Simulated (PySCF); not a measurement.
Compound: dichloromethylborane, CH₃BCl₂.
SMILES: `CB(Cl)Cl`

Computed with TDDFT wB97X-D/def2-SVPD, vertical, gas phase, core orbitals frozen in the response (PySCF 2.14.0, density-fitted response routines). Geometry: PBE0-D3(BJ)/def2-SVP; no solvent, vibrations or thermal averaging.

Each state is given a Gaussian of 0.5 eV full width at half maximum, with ε(max) = 2.175×10⁸ f / Δν̃ (Δν̃ the width in cm⁻¹). The width is an assumption, not a result. The curve ends short of the highest state used, and states not computed would add to its high-energy end.

E (eV), ε (L mol⁻¹ cm⁻¹) and a bar:
```
     5.48          0 
     5.56          0 
     5.64          0 
     5.72          1 
     5.80          2 
     5.88          4 
     5.96          7 
     6.04         13 
     6.12         19 
     6.20         26 
     6.28         30 
     6.36         30 
     6.44         27 
     6.52         27 
     6.60         41 
     6.68        101 
     6.76        272 #
     6.84        666 ##
     6.92       1428 ####
     7.00       2661 #######
     7.08       4305 ############
     7.16       6043 #################
     7.24       7360 ####################
     7.32       7780 ######################
     7.40       7141 ####################
     7.48       5709 ################
     7.56       4027 ###########
     7.64       2642 #######
     7.72       1911 #####
     7.81       2013 ######
     7.89       2845 ########
     7.97       4149 ###########
     8.05       5614 ################
     8.13       6947 ###################
     8.21       8010 ######################
     8.29       8870 #########################
     8.37       9669 ###########################
     8.45      10407 #############################
     8.53      10834 ##############################
     8.61      10579 #############################
     8.69       9429 ##########################
     8.77       7527 #####################
     8.85       5320 ###############
     8.93       3310 #########
```

Question: Where are the band maxima, and which computed states make them?

Answer: 196 nm (6.33 eV), ε about 30, made up of S2 (95%); 170 nm (7.31 eV), ε about 7800, made up of S3 (100%); 145 nm (8.54 eV), ε about 11000, made up of S6 (20%) and S7 (70%) (ε in L mol⁻¹ cm⁻¹; maxima over ε = 5, shares over 10%). The states used: S1 6.23 eV (f 0.0000); S2 6.32 eV (f 0.0005); S3 7.31 eV (f 0.144); S4 8.15 eV (f 0.100); S5 8.33 eV (f 0.0012); S6 8.42 eV (f 0.048); S7 8.63 eV (f 0.154); S8 8.78 eV (f 0.0016); S9 8.88 eV (f 0.0000); S10 9.53 eV (f 0.0069).

Question: What would ε be at 8.54 eV, the highest of these maxima, with half the width (0.25 eV)?

Answer: About 14100 L mol⁻¹ cm⁻¹ against 10800, a factor of about 1.3; a lone state at its own centre would give exactly 2.

Question: Coming from long wavelengths, where does ε first pass 100 L mol⁻¹ cm⁻¹?

Answer: At about 186 nm (6.68 eV), 0.45 eV above S1.

Question: On this curve, what absorbance would a 10⁻⁵ mol/L sample give at 193 nm over a 1 cm path?

Answer: 193 nm is 6.424 eV, where ε is about 28 L mol⁻¹ cm⁻¹, so A = ε c l ≈ 0.00028 (Beer–Lambert, with the gas-phase spectrum and the assumed width).

All these states lie below the vertical ionisation energy of 11.55 eV (ΔSCF).

Timing: the TDDFT wB97X-D/def2-SVPD run behind this (7 atoms in its input) took 22 s (wall time) on one thread (processor not recorded).
